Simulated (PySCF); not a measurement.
## How far are cheaper levels from CCSD(T)/CBS for AtF?

PySCF; the state is a singlet (closed shell). The composite is CCSD(T) extrapolated to the basis-set limit from two correlation-consistent sets, with core-valence (CV) and scalar-relativistic (SR) terms as its label shows; it has no spin–orbit coupling and nothing beyond (T). Here it is CCSD(T)/CBS(TQ)+CV. It gives Re = 2.006 Å, ωe = 593 cm⁻¹ and De = 2.92 eV to At + F.

| level | basis | relativity | Re (Å) | ωe (cm⁻¹) | De (eV) |
| --- | --- | --- | --- | --- | --- |
| RHF-SCS-MP2 | aug-cc-pVDZ-PP/aug-cc-pVDZ | scalar-relativistic core potentials | 2.039 | 579 | 2.80 |
| RHF-CCSD | cc-pVDZ-PP/cc-pVDZ | scalar-relativistic core potentials | 2.056 | 568 | 1.93 |
| RHF-CCSD | def2-SVP | scalar-relativistic core potentials | 2.049 | 575 | 2.06 |
| RHF-CCSD(T) | def2-SVP | scalar-relativistic core potentials | 2.058 | 557 | 2.18 |
| r²SCAN | def2-SVP | scalar-relativistic core potentials | 2.048 | 574 | 2.65 |
| PBE0 | aug-cc-pVDZ-PP/aug-cc-pVDZ | scalar-relativistic core potentials | 2.030 | 588 | 2.74 |
| BHandHLYP | def2-TZVPP | scalar-relativistic core potentials | 1.988 | 611 | 2.31 |
| M06-2X | def2-SVP | scalar-relativistic core potentials | 2.028 | 610 | 2.14 |
| CAM-B3LYP | def2-SVP | scalar-relativistic core potentials | 2.034 | 598 | 2.59 |
| ωB97X | def2-SVPD | scalar-relativistic core potentials | 2.044 | 589 | 2.81 |

Question: Give the difference of each row from the composite.

Answer: 

```csv
level,basis,ΔRe (pm),Δωe (%),ΔDe (eV)
RHF-SCS-MP2,aug-cc-pVDZ-PP/aug-cc-pVDZ,+3.3,-2.4,-0.12
RHF-CCSD,cc-pVDZ-PP/cc-pVDZ,+5.0,-4.2,-0.99
RHF-CCSD,def2-SVP,+4.3,-3.0,-0.86
RHF-CCSD(T),def2-SVP,+5.2,-6.1,-0.74
r²SCAN,def2-SVP,+4.2,-3.2,-0.27
PBE0,aug-cc-pVDZ-PP/aug-cc-pVDZ,+2.4,-0.8,-0.18
BHandHLYP,def2-TZVPP,-1.8,+3.0,-0.61
M06-2X,def2-SVP,+2.2,+2.9,-0.78
CAM-B3LYP,def2-SVP,+2.8,+0.8,-0.33
ωB97X,def2-SVPD,+3.8,-0.7,-0.11
```

Question: Which rows come closest in De?

Answer: RHF-SCS-MP2 in aug-cc-pVDZ-PP/aug-cc-pVDZ (-0.12 eV); ωB97X in def2-SVPD (-0.11 eV), counted from the composite.

Correlated steps freeze the inner cores (5 to 10 orbitals); shallow outer-core shells are correlated. Correlated levels converge slowly with the basis: in double zeta they bind strong bonds too weakly, by up to about 1 eV, and carry superposition errors of some tenths. These are scalar-relativistic numbers at best; spin–orbit coupling would shift them, the dissociation energy most. Where the molecule has an RHF reference, its open-shell atoms are computed with UHF.
